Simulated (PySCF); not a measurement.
Members of one series of related molecules.

All values: PBE0/pcSseg-1 (PySCF) at GFN2-xTB geometries, gas phase, one conformer each.

Question: Rank by the highest IAO charge on any atom, highest value first.
A. `C1=NN(c2ccccc2)CC1`
B. `C1=NN(c2cccc(c2)F)CC1`
C. `Fc1ccccc1N1CCC=N1`
D. `C[SiH](C)N1CCC=N1`

Answer: D (+1.053 e), B (+0.305 e), C (+0.232 e), A (+0.168 e).

Question: Rank by the lowest Hirshfeld charge on any atom, lowest value first.
A. `C=CN1CCC=N1`
B. `C1CN(C2CCCC2)N=C1`
C. `C1N(N=C[C@H]1F)CC`
D. `C[SiH](C)N1CCC=N1`
E. `C(N1N=C[C@H](C1)CC)C`

Answer: D (-0.218 e), A (-0.168 e), C (-0.133 e), E (-0.122 e), B (-0.093 e).

Question: Rank by the lowest IAO charge on any atom, highest value first.
A. `CC(C)(C)CN1CCC=N1`
B. `Fc1ccccc1N1CCC=N1`
C. `C[SiH](C)N1CCC=N1`
D. `C=C[C@H]1C=NN(CC)C1`

Answer: B (-0.303 e), A (-0.419 e), D (-0.439 e), C (-0.733 e).

All values together:

| SMILES | change | formula | μ (D) | HOMO (eV) | LUMO (eV) | lowest IAO charge (e) | highest IAO charge (e) | lowest Hirshfeld charge (e) | highest Hirshfeld charge (e) |
| --- | --- | --- | --- | --- | --- | --- | --- | --- | --- |
| CCN1CCC=N1 | parent | C5H10N2 | 2.09 | -5.55 | 0.57 | -0.439 (C) | +0.157 (H) | -0.128 (C) | +0.051 (H) |
| CCCCN1CCC=N1 | C2H5 replaced by nBu | C7H14N2 | 1.97 | -5.49 | 0.60 | -0.416 (C) | +0.157 (H) | -0.118 (C) | +0.050 (H) |
| C=CN1CCC=N1 | C2H5 replaced by vinyl | C5H8N2 | 2.53 | -5.50 | 0.01 | -0.435 (C) | +0.170 (H) | -0.168 (C) | +0.057 (H) |
| CC[C@@H]1C=NN(CC)C1 | H replaced by C2H5 | C7H14N2 | 2.07 | -5.69 | 0.38 | -0.424 (C) | +0.160 (H) | -0.122 (C) | +0.050 (H) |
| CCN1C[C@H](F)C=N1 | H replaced by F | C5H9FN2 | 2.05 | -6.09 | -0.07 | -0.438 (C) | +0.166 (H) | -0.133 (F) | +0.056 (C/H) |
| C1=NN(C2CCCC2)CC1 | C2H5 replaced by cPent | C8H14N2 | 1.99 | -5.56 | 0.50 | -0.302 (C) | +0.157 (H) | -0.093 (N) | +0.051 (H) |
| CC(C)(C)CN1CCC=N1 | C2H5 replaced by neopentyl | C8H16N2 | 2.02 | -5.60 | 0.50 | -0.419 (C) | +0.158 (H) | -0.125 (C) | +0.052 (H) |
| Fc1cccc(N2CCC=N2)c1 | C2H5 replaced by 3-FC6H4 | C9H9FN2 | 3.62 | -5.67 | -0.44 | -0.301 (C) | +0.305 (C) | -0.100 (C) | +0.084 (C) |
| C1=NN(c2ccccc2)CC1 | C2H5 replaced by Ph | C9H10N2 | 3.07 | -5.44 | -0.28 | -0.301 (C) | +0.168 (H) | -0.092 (N) | +0.059 (H) |
| C[SiH](C)N1CCC=N1 | C2H5 replaced by SiHMe2 | C5H12N2Si | 1.92 | -5.77 | 0.56 | -0.733 (C) | +1.053 (Si) | -0.218 (C) | +0.404 (Si) |
| Fc1ccccc1N1CCC=N1 | C2H5 replaced by 2-FC6H4 | C9H9FN2 | 2.09 | -5.53 | -0.47 | -0.303 (C) | +0.232 (C) | -0.091 (N) | +0.063 (C) |
| C=C[C@H]1C=NN(CC)C1 | H replaced by vinyl | C7H12N2 | 1.93 | -5.67 | -0.12 | -0.439 (C) | +0.160 (H) | -0.127 (C) | +0.051 (H) |

Conformers: `[CH3:1][CH2:2][N:3]1[CH2:4][CH2:5][CH:6]=[N:7]1` with C1–C2–N3–C4 -68°; `[CH3:1][CH2:2][CH2:3][CH2:4][N:5]1[CH2:6][CH2:7][CH:8]=[N:9]1` with C1–C2–C3–C4 -179°, C2–C3–C4–N5 -62°, C3–C4–N5–C6 -64°; `[CH2:1]=[CH:2][N:3]1[CH2:4][CH2:5][CH:6]=[N:7]1` with C1–C2–N3–C4 0°; `[CH3:1][CH2:2][C@@H:3]1[CH:4]=[N:5][N:6]([CH2:7][CH3:8])[CH2:9]1` with C1–C2–C3–C4 -70°, N5–N6–C7–C8 -150°, C2–C3–C4–N5 -113°, C4–N5–N6–C7 -152°, N5–N6–C9–C3 13°, C2–C3–C9–N6 108°; `[CH3:1][CH2:2][N:3]1[CH2:4][C@H:5]([F:6])[CH:7]=[N:8]1` with C1–C2–N3–C4 69°; `[CH:1]1=[N:2][N:3]([CH:4]2[CH2:5][CH2:6][CH2:7][CH2:8]2)[CH2:9][CH2:10]1` with N2–N3–C4–C5 -56°, C1–N2–N3–C4 -153°, N3–C4–C5–C6 131°, C4–C5–C6–C7 -32°, C5–C6–C7–C8 43°; `[CH3:1][C:2]([CH3:3])([CH3:4])[CH2:5][N:6]1[CH2:7][CH2:8][CH:9]=[N:10]1` with C2–C5–N6–C7 -110°, C5–N6–C7–C8 -159°, N6–C7–C8–C9 10°, C7–C8–C9–N10 -5°, C5–N6–N10–C9 158°; `[F:1][c:2]1[cH:3][cH:4][cH:5][c:6]([N:7]2[CH2:8][CH2:9][CH:10]=[N:11]2)[cH:12]1` with C5–C6–N7–C8 180°; `[CH:1]1=[N:2][N:3]([c:4]2[cH:5][cH:6][cH:7][cH:8][cH:9]2)[CH2:10][CH2:11]1` with N2–N3–C4–C5 180°; `[CH3:1][SiH:2]([CH3:3])[N:4]1[CH2:5][CH2:6][CH:7]=[N:8]1` with C1–Si2–N4–C5 47°; `[F:1][c:2]1[cH:3][cH:4][cH:5][cH:6][c:7]1[N:8]1[CH2:9][CH2:10][CH:11]=[N:12]1` with C6–C7–N8–C9 180°; `[CH2:1]=[CH:2][C@H:3]1[CH:4]=[N:5][N:6]([CH2:7][CH3:8])[CH2:9]1` with C1–C2–C3–C4 114°, N5–N6–C7–C8 -73°.

Q: Give the shifts from the parent, `CCN1CCC=N1`.

A: 
| SMILES | change in μ (D) | change in HOMO (eV) | change in LUMO (eV) |
| --- | --- | --- | --- |
| CCCCN1CCC=N1 | -0.12 | +0.06 | +0.03 |
| C=CN1CCC=N1 | +0.44 | +0.05 | -0.56 |
| CC[C@@H]1C=NN(CC)C1 | -0.02 | -0.14 | -0.19 |
| CCN1C[C@H](F)C=N1 | -0.04 | -0.54 | -0.64 |
| C1=NN(C2CCCC2)CC1 | -0.10 | -0.01 | -0.07 |
| CC(C)(C)CN1CCC=N1 | -0.07 | -0.05 | -0.07 |
| Fc1cccc(N2CCC=N2)c1 | +1.53 | -0.12 | -1.01 |
| C1=NN(c2ccccc2)CC1 | +0.98 | +0.11 | -0.85 |
| C[SiH](C)N1CCC=N1 | -0.17 | -0.22 | -0.01 |
| Fc1ccccc1N1CCC=N1 | 0.00 | +0.02 | -1.04 |
| C=C[C@H]1C=NN(CC)C1 | -0.16 | -0.12 | -0.69 |

Run times: 12 timed runs behind this (PBE0/pcSseg-1 NMR shielding; inputs of 15 to 26 atoms) took 24 s to 3.1 min of wall time each (median 52 s), on one thread of various AMD EPYC and Arm Neoverse processors (where recorded). Some hosts were shared with other jobs, which can slow a run.
